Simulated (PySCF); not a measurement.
F$_{2}$Ge, charge -1, doublet, geometry from GFN2-xTB (a state made from the parent by changing its charge; the spin is typed, not shown lowest); HF/6-31G** run with PySCF.

Starting point, a job that works:

Input for PySCF:
```python
from pyscf import gto, scf

mol = gto.M(
    atom='''
Ge    0.01273408   -0.00945855    0.40380931
F     0.85130033    1.56847282   -0.70909783
F    -0.89657706   -1.53484242   -0.72666861
''',
    basis='6-31g**',
    charge=-1,
    spin=1,
    verbose=4,
)

mf = scf.UHF(mol)
mf.kernel()
mf.analyze()
```

It converges to -2273.97447 Eh.

Edit:
```diff
-F    -0.89657706   -1.53484242   -0.72666861
+F    -0,89657706   -1.53484242   -0.72666861
 ''',
```

**Question.** What does the program do after this edit?

**Answer.** A coordinate of atom 3 has a decimal comma. The run ends without an error, but with the wrong result: -2273.82680 Eh against -2273.97447 Eh for the correct input (92.7 kcal/mol). Signs: nuclear repulsion 72.40 Eh in place of 156.83 Eh; <S^2> 0.76 in place of 0.77.

Edit:
```diff
     charge=-1,
-    spin=1,
+    spin=2,
 )
```

**Question.** What happens when this is run?

**Answer.** spin was given the multiplicity 2S+1, but PySCF reads 2S. The program stops before any SCF cycle: `RuntimeError: Electron number 51 and spin 2 are not consistent`.

Edit:
```diff
 mf = scf.UHF(mol)
+mf.max_cycles = 200
+mf.conv_tol = 1e-2
 mf.kernel()
```

**Question.** What happens when this is run?

**Answer.** mf.max_cycles is no attribute (max_cycle is), and conv_tol is loose. The run ends without an error, but with the wrong result: -2273.97426 Eh against -2273.97447 Eh for the correct input (0.131 kcal/mol). Signs: <S^2> 0.76 in place of 0.77.
